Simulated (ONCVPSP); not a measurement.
# Pseudopotential generation for Ra: ONCV, LDA (Perdew-Wang 92), scalar-relativistic.

ONCVPSP 4.0.1 was run on this input:

```
# ATOM AND REFERENCE CONFIGURATION
# atsym  z   nc   nv     iexc    psfile
  Ra 88.00   13    4  -001012      upf
#
#   n    l    f
    1    0    2.00
    2    0    2.00
    2    1    6.00
    3    0    2.00
    3    1    6.00
    3    2   10.00
    4    0    2.00
    4    1    6.00
    4    2   10.00
    4    3   14.00
    5    0    2.00
    5    1    6.00
    5    2   10.00
    6    0    2.00
    6    1    6.00
    6    2    0.50
    7    0    1.50
#
# PSEUDOPOTENTIAL AND OPTIMIZATION
# lmax
    3
#
#   l,   rc,      ep,       ncon, nbas, qcut
    0    2.75    0.00    4    8    5.40
    1    3.30    0.00    4    8    4.90
    2    3.25    0.00    3    6    3.10
    3    3.20    0.09    3    7    3.90
#
# LOCAL POTENTIAL
# lloc, lpopt,  rc(5),   dvloc0
    4    5    2.50    1.00
#
# VANDERBILT-KLEINMAN-BYLANDER PROJECTORs
# l, nproj, debl
    0    2    2.80
    1    2    3.60
    2    2    3.30
    3    1    2.40
#
# MODEL CORE CHARGE
# icmod, fcfact, rcfact
    3    4.75    1.45
#
# LOG DERIVATIVE ANALYSIS
# epsh1, epsh2, depsh
   -3.00    5.00    0.02
#
# OUTPUT GRID
# rlmax, drl
    6.00    0.01
#
# TEST CONFIGURATIONS
# ncnf
    4
# nvcnf
#   n    l    f
    4
    6    0    2.00
    6    1    6.00
    6    2    0.00
    7    0    2.00
#
    4
    6    0    2.00
    6    1    6.00
    6    2    0.00
    7    0    1.00
#
    4
    6    0    2.00
    6    1    6.00
    6    2    0.00
    7    0    0.00
#
    4
    6    0    2.00
    6    1    6.00
    6    2    1.00
    7    0    1.00
#
```

Command:

```bash
oncvpsp.x < Ra.dat > Ra.out
```

The program printed (shortened: citation, most of the input echo, consistency checks and plot data are left out):

```
ONCVPSP  (Optimized Norm-Conservinng Vanderbilt PSeudopotential)
scalar-relativistic version 4.0.1

#   n    l    f        energy (Ha)
    1    0    2.00    -3.8279919E+03
    2    0    2.00    -7.0353380E+02
    2    1    6.00    -5.9273641E+02
    3    0    2.00    -1.7449346E+02
    3    1    6.00    -1.4338662E+02
    3    2   10.00    -1.1456924E+02
    4    0    2.00    -4.2770560E+01
    4    1    6.00    -3.2595396E+01
    4    2   10.00    -2.1748205E+01
    4    3   14.00    -1.0015606E+01
    5    0    2.00    -8.9042589E+00
    5    1    6.00    -5.8558512E+00
    5    2   10.00    -2.5354118E+00
    6    0    2.00    -1.2833691E+00
    6    1    6.00    -6.0501662E-01
    6    2    0.50    -4.8562508E-02
    7    0    1.50    -1.2255326E-01

Reference configufation results
  iterations    22
  all-electron total energy (Ha)   -2.49614923D+04

Begin loop to  construct optimized pseudo wave functions
and semi-local pseudopoentials for all angular momenta

Calculating optimized projector #   1

 for l=   0

    Fraction of norm inside rc  0.962189
    Optimizing pswf for qcut=   5.40 a_B^-1,  ecut=  14.56 Ha
    Residual kinetic energy error=  2.47D-08 Ha

    Energy error per electron        Cutoff
         Ha          eV             Ha
         0.01000     0.27211        6.08
         0.00100     0.02721        8.30
         0.00010     0.00272       10.14
         0.00001     0.00027       11.45

Calculating optimized projector #   2

 for l=   0

    Fraction of norm inside rc  0.079090
    Optimizing pswf for qcut=   5.40 a_B^-1,  ecut=  14.56 Ha
    Residual kinetic energy error=  3.16D-08 Ha

    Energy error per electron        Cutoff
         Ha          eV             Ha
         0.01000     0.27211        4.55
         0.00100     0.02721        7.51
         0.00010     0.00272        9.70
         0.00001     0.00027       11.36

   Wellstate for l =  1  n = 10
     eigenvalue =   2.9950
     asymptotic potential =   3.4950
     half-point radius =  5.6653

Calculating optimized projector #   1

 for l=   1

    Fraction of norm inside rc  0.935988
    Optimizing pswf for qcut=   4.90 a_B^-1,  ecut=  12.02 Ha
    Residual kinetic energy error=  5.97D-09 Ha

    Energy error per electron        Cutoff
         Ha          eV             Ha
         0.01000     0.27211        2.59
         0.00100     0.02721        3.69
         0.00010     0.00272        6.39
         0.00001     0.00027        8.26

Calculating optimized projector #   2

 for l=   1

    Fraction of norm inside rc  0.158147
    Optimizing pswf for qcut=   4.90 a_B^-1,  ecut=  12.02 Ha
    Residual kinetic energy error=  1.27D-05 Ha

    Energy error per electron        Cutoff
         Ha          eV             Ha
         0.01000     0.27211        6.01
         0.00100     0.02721        7.39
         0.00010     0.00272        9.65
         0.00001     0.00027       12.98

   Wellstate for l =  2  n = 10
     eigenvalue =   3.2514
     asymptotic potential =   3.7514
     half-point radius =  5.8893

Calculating optimized projector #   1

 for l=   2

    Fraction of norm inside rc  0.342868
    Optimizing pswf for qcut=   3.10 a_B^-1,  ecut=   4.81 Ha
    Residual kinetic energy error=  6.25D-06 Ha

    Energy error per electron        Cutoff
         Ha          eV             Ha
         0.01000     0.27211        2.08
         0.00100     0.02721        3.13
         0.00010     0.00272        3.89
         0.00001     0.00027        4.94

Calculating optimized projector #   2

 for l=   2

    Fraction of norm inside rc  0.159176
    Optimizing pswf for qcut=   3.10 a_B^-1,  ecut=   4.81 Ha
    Residual kinetic energy error=  3.20D-02 Ha

    Energy error per electron        Cutoff
         Ha          eV             Ha
         0.01000     0.27211        5.43
         0.00100     0.02721        6.54
         0.00010     0.00272        7.75
         0.00001     0.00027       14.35

   Wellstate for l =  3  n =  5
     eigenvalue =   0.0900
     asymptotic potential =   0.5900
     half-point radius = 15.7838

Calculating optimized projector #   1

 for l=   3

    Fraction of norm inside rc  0.238867
    Optimizing pswf for qcut=   3.90 a_B^-1,  ecut=   7.61 Ha
    Residual kinetic energy error=  3.14D-04 Ha

    Energy error per electron        Cutoff
         Ha          eV             Ha
         0.01000     0.27211        5.40
         0.00100     0.02721        6.99
         0.00010     0.00272       15.07
         0.00001     0.00027       34.33

Construct Vanderbilt / Kleinmman-Bylander projectors

B matrix Hermiticity error, ll=   0
   1   2    8.2437E-05

  Orthonormal projector coefficients  4.1547E+00 -2.9972E-01

B matrix Hermiticity error, ll=   1
   1   2   -2.4357E-04

  Orthonormal projector coefficients  1.6754E+00 -6.3149E-02

B matrix Hermiticity error, ll=   2
   1   2   -7.2351E-05

  Orthonormal projector coefficients  1.1233E+00  1.5565E-01

Model core correction analysis
  based on d2Exc/dn_idn_j

d2excae - all-electron derivatives

   -2.049913D-02   -1.678380D-02   -3.774057D-03   -1.723463D-03
   -1.678374D-02   -1.830100D-02   -7.542894D-03   -3.970038D-03
   -3.774031D-03   -7.542623D-03   -1.604144D-02   -1.756288D-02
   -1.723393D-03   -3.969272D-03   -1.755693D-02   -2.189333D-02

d2excps - pseudofunction derivatives with no core correction

   -3.437216D-02   -2.455182D-02   -4.812861D-03   -2.906128D-03
   -2.455303D-02   -2.232791D-02   -8.174111D-03   -4.615596D-03
   -4.813004D-03   -8.173900D-03   -1.619970D-02   -1.763077D-02
   -2.906354D-03   -4.614870D-03   -1.762481D-02   -2.200892D-02

rms 2nd derivative error    4.582683E-03

rmatch, rhocmatch    1.4658    2.0774

Teter function model core charge with specified parameters

d2excps - pseudofunction derivatives with core correction

   -2.053818D-02   -1.636158D-02   -3.880295D-03   -1.876960D-03
   -1.636157D-02   -1.677252D-02   -7.321189D-03   -4.061589D-03
   -3.880249D-03   -7.320847D-03   -1.597685D-02   -1.756246D-02
   -1.876887D-03   -4.060813D-03   -1.755650D-02   -2.190425D-02

rms 2nd derivative error    4.245091E-04

Pseudoatom total energy  -24.764881

Diagnostic tests using Vanderbilt-Kleinman-Bylander pseudopotentials
  1 or more projectors used as specified by nproj input data

   l    rcore       rmatch      e in        delta e   norm test  slope test

   0   2.7635487   2.8474561  -1.2833691   0.0000003   1.0001266   1.0001208
   0   2.7635487   2.8474561  -0.1225533   0.0000006   1.0000163   1.0000137

   1   3.3067895   3.4071908  -0.6050166  -0.0000000   1.0001085   1.0001085
   1   3.3067895   3.4071908   2.9949834   0.0000365   0.9998856   0.9998856

   2   3.2674623   3.3666696  -0.0485625   0.0000000   1.0000078   0.9999839
   2   3.2674623   3.3666696   3.2514375  -0.0000036   1.0001271   1.0001271

   3   3.2093468   3.3067895   0.0900000  -0.0001140   0.9998966   0.9998966

 Testing for bound ghosts
   n   l    E NL Schr. Eq   E Basis Diag.   E Cutoff

   1   0       -1.283369       -1.283369     34.69
   2   0       -0.122553       -0.109713     34.69

   2   1       -0.605017       -0.605016     27.85

   3   2       -0.048562       -0.044625     17.14

 Testing for highly-localized positive-energy ghosts
       l    <radius>/rc     E Basis Diag.   E Cutoff

Test configuration 0

   n   l     f        eae           eps        diff
   1   0  2.0000-3827.99193109
   2   0  2.0000 -703.53380438
   2   1  6.0000 -592.73641215
   3   0  2.0000 -174.49345824
   3   1  6.0000 -143.38661802
   3   2 10.0000 -114.56923926
   4   0  2.0000  -42.77055958
   4   1  6.0000  -32.59539553
   4   2 10.0000  -21.74820489
   4   3 14.0000  -10.01560555
   5   0  2.0000   -8.90425888
   5   1  6.0000   -5.85585120
   5   2 10.0000   -2.53541184
   6   0  2.0000   -1.28336911   -1.28336881    2.99D-07
   6   1  6.0000   -0.60501662   -0.60501666   -4.67D-08
   6   2  0.5000   -0.04856251   -0.04856249    1.62D-08
   7   0  1.5000   -0.12255326   -0.12255261    6.42D-07

    Total energies and differences
      AE_ref= -2.49614923D+04  AE_tst= -2.49614923D+04  dif=  0.00D+00
      PS_ref= -2.47648814D+01  PS_tst= -2.47648814D+01  dif= -3.55D-15
      PSP excitation error=  3.55D-15

Test configuration 1

   n   l     f        eae           eps        diff
   1   0  2.0000-3828.00082712
   2   0  2.0000 -703.54333919
   2   1  6.0000 -592.74593243
   3   0  2.0000 -174.50292507
   3   1  6.0000 -143.39608273
   3   2 10.0000 -114.57875471
   4   0  2.0000  -42.77998125
   4   1  6.0000  -32.60481910
   4   2 10.0000  -21.75764357
   4   3 14.0000  -10.02504235
   5   0  2.0000   -8.91376684
   5   1  6.0000   -5.86538710
   5   2 10.0000   -2.54507892
   6   0  2.0000   -1.29317614   -1.29263648    5.40D-04
   6   1  6.0000   -0.61382300   -0.61374151    8.15D-05
   7   0  2.0000   -0.12571718   -0.12569969    1.75D-05

    Total energies and differences
      AE_ref= -2.49614923D+04  AE_tst= -2.49615290D+04  dif= -3.67D-02
      PS_ref= -2.47648814D+01  PS_tst= -2.48016242D+01  dif= -3.67D-02
      PSP excitation error=  2.03D-05

Test configuration 2

   n   l     f        eae           eps        diff
   1   0  2.0000-3828.21458637
   2   0  2.0000 -703.75695675
   2   1  6.0000 -592.95953703
   3   0  2.0000 -174.71650862
   3   1  6.0000 -143.60966154
   3   2 10.0000 -114.79233660
   4   0  2.0000  -42.99347686
   4   1  6.0000  -32.81829652
   4   2 10.0000  -21.97110571
   4   3 14.0000  -10.23849662
   5   0  2.0000   -9.12688061
   5   1  6.0000   -6.07836360
   5   2 10.0000   -2.75775497
   6   0  2.0000   -1.50427127   -1.50366648    6.05D-04
   6   1  6.0000   -0.82222131   -0.82202304    1.98D-04
   7   0  1.0000   -0.29234678   -0.29231413    3.27D-05

    Total energies and differences
      AE_ref= -2.49614923D+04  AE_tst= -2.49613217D+04  dif=  1.71D-01
      PS_ref= -2.47648814D+01  PS_tst= -2.45942873D+01  dif=  1.71D-01
      PSP excitation error=  1.22D-05

Test configuration 3

psatom: WARNING lschvkbb convergence error n,l,iter=   3   2   5
ea(ii),et,emin,emax -5.755685E-02 -6.331254E-02 -6.331254E-02 -6.331254E-02
run_config: WARNING for fully non-local PS atom, stg. 1
 WARNING no output for configuration 4

Test configuration 4

   n   l     f        eae           eps        diff
   1   0  2.0000-3827.98515076
   2   0  2.0000 -703.52643428
   2   1  6.0000 -592.72905525
   3   0  2.0000 -174.48614553
   3   1  6.0000 -143.37930706
   3   2 10.0000 -114.56188240
   4   0  2.0000  -42.76328201
   4   1  6.0000  -32.58811524
   4   2 10.0000  -21.74091000
   4   3 14.0000  -10.00831185
   5   0  2.0000   -8.89688156
   5   1  6.0000   -5.84844109
   5   2 10.0000   -2.52786520
   6   0  2.0000   -1.27560828   -1.27620148   -5.93D-04
   6   1  6.0000   -0.59810612   -0.59827295   -1.67D-04
   6   2  1.0000   -0.04566447   -0.04561531    4.92D-05
   7   0  1.0000   -0.12030206   -0.12035997   -5.79D-05

    Total energies and differences
      AE_ref= -2.49614923D+04  AE_tst= -2.49614552D+04  dif=  3.71D-02
      PS_ref= -2.47648814D+01  PS_tst= -2.47276859D+01  dif=  3.72D-02
      PSP excitation error= -7.74D-05
```

The run took about 6.6 s on one core of a shared server CPU.
